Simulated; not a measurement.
Computed with an electronic-structure code on PBE0-D4/def2-TZVP structures; ΔE is electronic, products minus reactants. CCSD(T)/CBS adds triple-zeta CCSD(T) − MP2 to the extrapolated MP2 energy (def2 sets, frozen cores). Functionals use def2-TZVPP. def2 core potentials past Kr. For Ga, In outer-core shells are correlated without core-valence functions, which leaves a few kJ/mol of doubt a bond. Scalar relativity is left out up to krypton. One conformer a species, not always the lowest.

`[F][In]([Cl])[Cl]` + `CC(C)(C)[O][Ga]([F])[Cl]` → `CC(C)(C)[O][In]([F])[Cl]` + `[F][Ga]([Cl])[Cl]`  (redistribution)

| level | ΔE (kJ/mol) | difference from CCSD(T)/CBS |
| --- | --- | --- |
| LDA (SPW92) | 27.5 | 2.3 |
| BLYP-D4 | 27.2 | 2.0 |
| BHLYP-D4 | 35.5 | 10.3 |
| B2PLYP | 30.4 | 5.2 |
| r2SCANh | 29.9 | 4.7 |
| RPA@PBE/def2-TZVPP | 28.6 | 3.4 |
| CCSD/def2-TZVPP | 32.1 | 6.9 |
| SCS-MP2/def2-QZVPP | 27.8 | 2.6 |
| HF/CBS(def2) | 42.0 | 16.8 |
| MP2/CBS(def2) | 24.2 | -1.0 |
| CCSD(T)/CBS | 25.2 | 0 |

Largest T1 diagnostic among the species: 0.015.

From BLYP to BHLYP (50 % exact exchange), in def2-TZVPP and without D4, ΔE moves by +8.6 kJ/mol. At CCSD(T), def2-SVP lies +5.4 kJ/mol from the extrapolated value and def2-TZVPP +4.2 kJ/mol. In def2-TZVPP, CCSD(T) changes the Hartree–Fock value by −12.5 kJ/mol (the triples alone add −2.6 kJ/mol) and MP2 changes it by −13.5 kJ/mol.

CCSD(T)/CBS has its own doubt, a few kJ/mol and more with outer-core shells, so smaller differences from it don't rank the levels.

Wall times of runs on species here (4 to 17 atoms): BLYP-D4/def2-TZVPP single point (4 runs), 1.2 to 11 s each on 2 threads, plus one NVIDIA H100 GPU for 2 of the runs; PBE0-D4/def2-TZVP vibrational analysis (2 runs), 30 to 41 s each on 2 threads. The processor was AMD EPYC 7R13 (where recorded). Some hosts and some GPUs were shared, so the times are rough. The program was a development build.
